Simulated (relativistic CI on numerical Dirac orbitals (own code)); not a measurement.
# What each ingredient does to the levels of Hs67+

Base calculation: Dirac-Coulomb-Breit CI, KLI orbitals optimised for each configuration, QED by a radiative potential, unscaled Slater integrals.

Configuration list (outside the closed core [Ar] 3d10): 4s²4p⁶4d⁵, 4s²4p⁶4d⁴4f, 4s²4p⁵4d⁶, 4s4p⁶4d⁵4f, 4p⁶4d⁷, 4p⁵4d⁸, 4s²4p⁶4d³5s², 4s²4p⁶4d²4f5s², 4s4p⁶4d³4f5s². Double excitations out of closed p, d and f shells are left out; levels of such configurations are missing from the list, as are those of other unlisted configurations, and high levels can miss mixing partners.

Variants: (1) one mean potential for all configurations. Shifts of the energy above 4s²4p⁶4d⁵ ²D5/2, in cm⁻¹, for the lowest level and the first level of each name with at least 55 % of one term (blank where a level changes its place among those of its configuration and J or its character, or is not in the variant):

| Level | Base | Δ(1) |
| --- | --- | --- |
| 4s²4p⁶4d⁵ ²D5/2 | 0 | 0 |
| 4s²4p⁶4d⁵ ²D3/2 | 1235432 | -1 |
| 4s²4p⁶4d⁵ ⁴G9/2 | 2070506 | +73 |
| 4s²4p⁶4d⁵ ²I13/2 | 2091999 | +72 |
| 4s²4p⁶4d⁵ ⁴D1/2 | 2097761 | +64 |
| 4s²4p⁶4d⁵ ²G7/2 | 2157763 | +56 |
| 4s²4p⁶4d⁵ ⁴F5/2 | 2166313 | +52 |
| 4s²4p⁶4d⁵ ²P3/2 | 2337852 | +21 |

At this charge energies of transitions that change n are usually good to better than 1 %, and those within a shell (Δn = 0) to a few per cent.

Ionisation energy from the two ground configurations alone: base 4792.89 eV. The NIST ASD value (theoretical) is 4790 eV.

LS names give the leading component of a level, which can be under half, so a name can repeat, a term be missing and a line seem to break the LS rules.

Of two timed runs behind this, the shorter took 0.67 s of wall time and the longer 0.81 s, on one thread of Intel Xeon 6975P-C (Granite Rapids). The hosts were shared with other jobs.
